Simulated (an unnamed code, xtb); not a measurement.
PBE against PBE0 for C3H6Ge (SMILES C#C[CH2][GeH3]), multiplicity 1. Each level is taken at its own relaxed geometries (xtb for GFN2-xTB; the unnamed code for the rest; where no basis is named, def2-TZVP; DFT functionals carry a dispersion term only where D3 is named).

The structure compared is the lowest at PBE0 among those that both levels reach and that pass the checks made (modes over 15 cm⁻¹, clear bonding, no singlet with degenerate open orbitals and, where defined, T1 under 0.022 for singlets or 0.03 for open shells and <S²> within 0.1 of the pure value). Its geometry at PBE0:

```xyz
10

C      2.3726     0.3720     0.1056
C      1.3177    -0.2035     0.1233
C      0.0288    -0.8510     0.1360
Ge    -1.4311     0.4481    -0.1697
H      3.3123     0.8708     0.0921
H     -0.1504    -1.3431     1.0957
H     -0.0301    -1.6168    -0.6419
H     -2.7758    -0.3008    -0.1447
H     -1.2363     1.1170    -1.5375
H     -1.4078     1.5074     0.9410
```
Charge 0, spin multiplicity 1.

| quantity | GFN2-xTB | PBE | PBE0 | PBE − PBE0 |
|---|---|---|---|---|
| [GeH3][CH]1C=C1 (Cs) above C#C[CH2][GeH3] (Cs) (kcal/mol) | 20.7 | 20.5 | 20.5 | 0.0 |
| shortest C–C bond (Å) | 1.197 | 1.213 | 1.202 | +0.012 |
| longest C–C bond (Å) | 1.442 | 1.445 | 1.443 | +0.003 |
| mean C–Ge bond (Å) | 1.982 | 1.997 | 1.978 | +0.019 |
| mean C–H bond (Å) | 1.079 | 1.091 | 1.083 | +0.007 |
| mean Ge–H bond (Å) | 1.495 | 1.546 | 1.536 | +0.010 |
| highest mode (cm⁻¹) | 3397 | 3403 | 3484 | -81 |
| harmonic zero-point energy (kcal/mol) | 41.86 | 42.12 | 43.67 | -1.55 |

Energy differences are electronic, without zero-point terms. The ab initio and DFT runs are restricted. Only some starts were tried; other isomers or loose complexes may lie lower. Modes are matched by rank, not by symmetry. 

PBE0 is itself an approximate functional, so these are differences between two approximations. Differences are taken before rounding.
The multiplicity was held at 1; other spin states were not compared, and one may lie lower.
Bonds are judged by distance (1.2 times the sum of covalent radii, 1.32 for bridging hydrogen, 1.5 where pieces are held stiffly; atoms across a flat four-ring of two O, N, S or halogen bridges, and doubly bridged s-block atoms, are not joined).
